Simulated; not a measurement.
**Molecular dynamics of BF$_{3}$H$_{2}$**

Input file:

```yaml
crystal:
  periodic: [false, false, false]
  atoms:
    - { symbol: H, position_ang: [0.802689, -2.105705, -1.868189] }
    - { symbol: H, position_ang: [0.146978, -2.408134, -2.090295] }
    - { symbol: F, position_ang: [-0.542724, -1.090078, 1.160608] }
    - { symbol: B, position_ang: [-0.046812, 0.082768, 0.910847] }
    - { symbol: F, position_ang: [-0.842214, 0.998293, 0.392045] }
    - { symbol: F, position_ang: [1.256401, 0.375029, 1.151005] }
basis:
  gaussian: { orbitals: def2-SVP }
hamiltonian:
  xc: pbe0
md:
  timestep: 0.25
  n_steps: 250
  ensemble: nve
  temperature: 100.0
  initial_velocities: maxwell_boltzmann
  seed: 506040
scf:
  lower_state_search: "off"
```

Command:

```bash
$ dft run input.yaml --threads 1 --pin off --max-ram 2048MiB --backend cpu --events-out ev --progress --plain --runs-dir out
```

It goes on from the last frame of an earlier run, with new velocities.

Output, in part (one step line in 9, the closing report, with atoms numbered from 0):

```
md step     0: t =     0.00 fs  T =   100.0 K  F+E_penalty+E_count = -8847.93357885 eV  E_kin = 0.051704 eV  conserved = -8847.88187485 eV  (13 SCF iters)
md step     9: t =     2.25 fs  T =    68.6 K  F+E_penalty+E_count = -8847.91729447 eV  E_kin = 0.035447 eV  conserved = -8847.88184764 eV  (14 SCF iters)
md step    18: t =     4.50 fs  T =    99.8 K  F+E_penalty+E_count = -8847.93342667 eV  E_kin = 0.051579 eV  conserved = -8847.88184812 eV  (14 SCF iters)
md step    27: t =     6.75 fs  T =   176.4 K  F+E_penalty+E_count = -8847.97309907 eV  E_kin = 0.091191 eV  conserved = -8847.88190811 eV  (13 SCF iters)
md step    36: t =     9.00 fs  T =   190.1 K  F+E_penalty+E_count = -8847.98018598 eV  E_kin = 0.098279 eV  conserved = -8847.88190743 eV  (13 SCF iters)
md step    45: t =    11.25 fs  T =   124.7 K  F+E_penalty+E_count = -8847.94633162 eV  E_kin = 0.064460 eV  conserved = -8847.88187153 eV  (13 SCF iters)
md step    54: t =    13.50 fs  T =    71.5 K  F+E_penalty+E_count = -8847.91880640 eV  E_kin = 0.036969 eV  conserved = -8847.88183723 eV  (13 SCF iters)
md step    63: t =    15.75 fs  T =   104.5 K  F+E_penalty+E_count = -8847.93586807 eV  E_kin = 0.054012 eV  conserved = -8847.88185557 eV  (13 SCF iters)
md step    72: t =    18.00 fs  T =   173.6 K  F+E_penalty+E_count = -8847.97164637 eV  E_kin = 0.089736 eV  conserved = -8847.88191070 eV  (14 SCF iters)
md step    81: t =    20.25 fs  T =   177.2 K  F+E_penalty+E_count = -8847.97351543 eV  E_kin = 0.091617 eV  conserved = -8847.88189821 eV  (14 SCF iters)
md step    90: t =    22.50 fs  T =   122.6 K  F+E_penalty+E_count = -8847.94527288 eV  E_kin = 0.063406 eV  conserved = -8847.88186695 eV  (13 SCF iters)
md step    99: t =    24.75 fs  T =    92.0 K  F+E_penalty+E_count = -8847.92943419 eV  E_kin = 0.047592 eV  conserved = -8847.88184268 eV  (14 SCF iters)
md step   108: t =    27.00 fs  T =   130.9 K  F+E_penalty+E_count = -8847.94954925 eV  E_kin = 0.067678 eV  conserved = -8847.88187154 eV  (13 SCF iters)
md step   117: t =    29.25 fs  T =   172.3 K  F+E_penalty+E_count = -8847.97098062 eV  E_kin = 0.089069 eV  conserved = -8847.88191187 eV  (14 SCF iters)
md step   126: t =    31.50 fs  T =   140.8 K  F+E_penalty+E_count = -8847.95466858 eV  E_kin = 0.072786 eV  conserved = -8847.88188234 eV  (13 SCF iters)
md step   135: t =    33.75 fs  T =    75.8 K  F+E_penalty+E_count = -8847.92103209 eV  E_kin = 0.039175 eV  conserved = -8847.88185735 eV  (13 SCF iters)
md step   144: t =    36.00 fs  T =    52.0 K  F+E_penalty+E_count = -8847.90870372 eV  E_kin = 0.026866 eV  conserved = -8847.88183756 eV  (13 SCF iters)
md step   153: t =    38.25 fs  T =   103.8 K  F+E_penalty+E_count = -8847.93552996 eV  E_kin = 0.053669 eV  conserved = -8847.88186106 eV  (13 SCF iters)
md step   162: t =    40.50 fs  T =   176.6 K  F+E_penalty+E_count = -8847.97322129 eV  E_kin = 0.091318 eV  conserved = -8847.88190378 eV  (13 SCF iters)
md step   171: t =    42.75 fs  T =   189.1 K  F+E_penalty+E_count = -8847.97968578 eV  E_kin = 0.097787 eV  conserved = -8847.88189916 eV  (14 SCF iters)
md step   180: t =    45.00 fs  T =   138.3 K  F+E_penalty+E_count = -8847.95339463 eV  E_kin = 0.071518 eV  conserved = -8847.88187700 eV  (13 SCF iters)
md step   189: t =    47.25 fs  T =    97.3 K  F+E_penalty+E_count = -8847.93215552 eV  E_kin = 0.050322 eV  conserved = -8847.88183366 eV  (14 SCF iters)
md step   198: t =    49.50 fs  T =   140.8 K  F+E_penalty+E_count = -8847.95465661 eV  E_kin = 0.072787 eV  conserved = -8847.88186965 eV  (13 SCF iters)
md step   207: t =    51.75 fs  T =   197.9 K  F+E_penalty+E_count = -8847.98424960 eV  E_kin = 0.102330 eV  conserved = -8847.88192009 eV  (12 SCF iters)
md step   216: t =    54.00 fs  T =   169.6 K  F+E_penalty+E_count = -8847.96957072 eV  E_kin = 0.087683 eV  conserved = -8847.88188777 eV  (13 SCF iters)
md step   225: t =    56.25 fs  T =   104.3 K  F+E_penalty+E_count = -8847.93577919 eV  E_kin = 0.053926 eV  conserved = -8847.88185274 eV  (13 SCF iters)
md step   234: t =    58.50 fs  T =    97.9 K  F+E_penalty+E_count = -8847.93247654 eV  E_kin = 0.050636 eV  conserved = -8847.88184045 eV  (14 SCF iters)
md step   243: t =    60.75 fs  T =   162.3 K  F+E_penalty+E_count = -8847.96580393 eV  E_kin = 0.083917 eV  conserved = -8847.88188708 eV  (13 SCF iters)
md step   250: t =    62.50 fs  T =   199.3 K  F+E_penalty+E_count = -8847.98493265 eV  E_kin = 0.103028 eV  conserved = -8847.88190514 eV  (14 SCF iters)
Total energy: -8847.98495413 eV, -325.1574496848 hartree
Atom 0 at     0.993953    -2.181615    -1.427306 Å, force     0.076673    -0.119879     0.196534 eV/Å
Atom 1 at     0.714002    -1.762956    -1.988882 Å, force    -0.086075     0.137777    -0.180900 eV/Å
Atom 2 at    -0.569110    -1.074219     1.200481 Å, force     0.439809     0.202003    -0.056824 eV/Å
Atom 3 at    -0.038650     0.093931     0.882583 Å, force    -0.114692    -0.786514     0.436805 eV/Å
Atom 4 at    -0.848438     1.003499     0.424825 Å, force     0.040444     0.559508    -0.256483 eV/Å
Atom 5 at     1.244135     0.317409     1.065661 Å, force    -0.356159     0.007105    -0.139133 eV/Å
Dipole moment:     0.023467     0.014775    -0.025473 e Å
```

All steps were run. The conserved energy stayed within 0.0083 meV per atom of its start (net change -0.005 meV per atom), so the integration is sound. The system heated up, since it started high on the potential surface and ran downhill. A run of 0.062 ps of so small a system gives no equilibrium averages.

The same pairs are bonded in the first frame and the last. Pairs count as bonded within 1.25 times the sum of covalent radii (0.12 Å more for H–H).

Last frame:

```xyz
6
Properties=species:S:1:pos:R:3
H 0.994 -2.182 -1.427
H 0.714 -1.763 -1.989
F -0.569 -1.074 1.200
B -0.039 0.094 0.883
F -0.848 1.004 0.425
F 1.244 0.317 1.066
```

Time of the run: 3.8 min on 1 thread of Arm Neoverse V2, with other jobs on the host, peak memory 0.1 GiB.
